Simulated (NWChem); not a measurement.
```tsv
	SMILES	formula	geometry optimised at
A	[F][W](=[NH])(=[S])[N](C)C	C2H7FN2SW	PBE0/def2-SVP
B	[F][Mo](=[S])(=[S])[Cl]	MoS2ClF	PBE0/def2-SVP
C	[NH]=[Mo](=[O])([F])[Cl]	MoNHOClF	PBE0/def2-SVP
D	FB(F)[SeH]	BHSeF2	PBE0/def2-SVP
```

Q: Rank by dipole moment, lowest first, as NWChem gives it at N12/def2-SVP; def2 core potentials past Kr. Flexible species stand in one conformer each, which need not be the lowest.

A: B (0.40 D), D (1.18 D), C (1.89 D), A (4.12 D)
